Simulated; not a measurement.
Vertical singlet–triplet gap (eV) of eight silicon and germanium compounds: PBE beside CAM-B3LYP, computed with an electronic-structure code for isolated molecules in the bases named; differences from unrounded values. The eight are the first of their class met in an unordered collection, after screening for sound electronic states; none was chosen by its value. Functionals give these values as differences of separate SCF runs (ΔSCF), EOM-CCSD as a root; each molecule has one DFT geometry for both levels.

```tsv
molecule	basis	CAM-B3LYP	PBE	difference
C3H6OSi, SMILES O=C1CC[SiH2]1	def2-SVPD	2.62	2.49	-0.13
C3H7FSi, SMILES C1C(C[SiH2]1)F	def2-SVPD	7.09	6.53	-0.56
C3H7NSi, SMILES C1C=CN1[SiH3]	def2-SVPD	3.65	3.71	0.06
Ge(OMe)(SiH3) (CH6GeOSi), SMILES C[O][Ge][SiH3] (connectivity only; charge and spin as stated), neutral, multiplicity 1	def2-SVPD	1.76	1.74	-0.02
C₂H₈N₂Si₂, SMILES N[Si@@H]1C=N[C@H]1[SiH3]	def2-SVPD	3.36	3.19	-0.17
C₃H₇ClOSi, SMILES [Si@@H](C(Cl)=C)(O)C	def2-SVPD	4.01	4.02	0.01
ClFH₃NOSi, SMILES N[Si@@](O)(F)Cl	def2-TZVPD	6.58	6.02	-0.56
B(Me)2(SiH3) (C2H9BSi), SMILES CB(C)[SiH3]	def2-SVPD	4.08	3.69	-0.39
```

PBE lies below CAM-B3LYP in 6 and above it in 2 of the eight; the mean signed difference is -0.22 and the largest -0.56 eV.
